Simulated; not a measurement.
Two members of one family (Series AlH2X), computed with an electronic-structure code in the gas phase. Binding counts from free atoms in the multiplicity of their measured ground term, without zero-point energy. A dash marks a value that wasn't run or was left out as unsound. The structures are stationary points that may keep the symmetry of their start.

First: AlH2(NCS) (singlet, charge 0, r2SCAN-D4/def2-TZVP geometry).

```xyz
6

Al    0.563   -0.837    0.837
H     0.037   -2.319    0.825
H     1.697   -0.273    1.769
N    -0.187    0.300   -0.308
C    -0.711    1.064   -1.065
S    -1.399    2.066   -2.059
```

| level | HOMO (eV) | LUMO (eV) | gap (eV) | vertical IE (eV) | vertical triplet (eV) | binding per atom (eV) |
| --- | --- | --- | --- | --- | --- | --- |
| PBE-D4/def2-SVP | -6.17 | -2.70 | 3.48 | – | – | 3.93 |
| PBE-D4/def2-TZVP | -6.28 | -2.77 | 3.51 | 9.22 | 3.68 | 3.90 |
| PBE0-D4/def2-TZVP | -7.39 | -2.03 | 5.36 | 9.44 | 3.96 | 3.76 |
| r2SCAN0-D4/def2-TZVP | -7.57 | -1.85 | 5.72 | – | – | 3.67 |
| ωB97X-V/def2-TZVP | -9.56 | -0.14 | 9.41 | – | – | 3.77 |

Second: AlH2(SiH3) (singlet, charge 0, r2SCAN-D4/def2-TZVP geometry).

```csv
atom,x (Å),y (Å),z (Å)
Al1,1.3034,0.2161,0.4930
H2,1.6317,-0.0138,2.0288
H3,2.4774,0.6433,-0.4866
Si4,-0.9737,-0.1329,-0.3618
H5,-1.2794,0.7059,-1.5545
H6,-2.0214,0.1382,0.6625
H7,-1.1381,-1.5567,-0.7813
```

**Question.** Estimate how these quantities change from the first to the second (second minus first).

**Answer.** 
| level | Δ HOMO (eV) | Δ LUMO (eV) | Δ gap (eV) | Δ vertical IE (eV) | Δ vertical triplet (eV) | Δ binding per atom (eV) |
| --- | --- | --- | --- | --- | --- | --- |
| PBE-D4/def2-SVP | -0.39 | -0.17 | 0.22 | – | – | -1.36 |
| PBE-D4/def2-TZVP | -0.27 | -0.11 | 0.16 | 0.34 | -0.34 | -1.34 |
| PBE0-D4/def2-TZVP | -0.24 | -0.09 | 0.15 | 0.27 | -0.46 | -1.19 |
| r2SCAN0-D4/def2-TZVP | -0.21 | -0.12 | 0.09 | – | – | -1.05 |
| ωB97X-V/def2-TZVP | -0.32 | -0.05 | 0.27 | – | – | -1.11 |

Wall-clock times with 6 to 7 atoms in the input: PBE-D4/def2-SVP single point (2 runs), 0.25 to 0.5 s each; PBE-D4/def2-TZVP single point (6 runs), 0.35 to 4.3 s each; PBE0-D4/def2-TZVP single point (6 runs), 0.55 to 8 s each; r2SCAN0-D4/def2-TZVP single point (2 runs), 0.7 to 2.4 s each; wB97X-V/def2-TZVP single point (2 runs), 1.1 to 3.5 s each; r2SCAN-D4/def2-TZVP relaxation (2 runs), 5 to 6.5 s each. They ran on 4 threads of AMD EPYC 9B14 or Arm Neoverse V1. Each time covers all that its run computed. The hosts were shared, so the times are rough. The program was a development build.
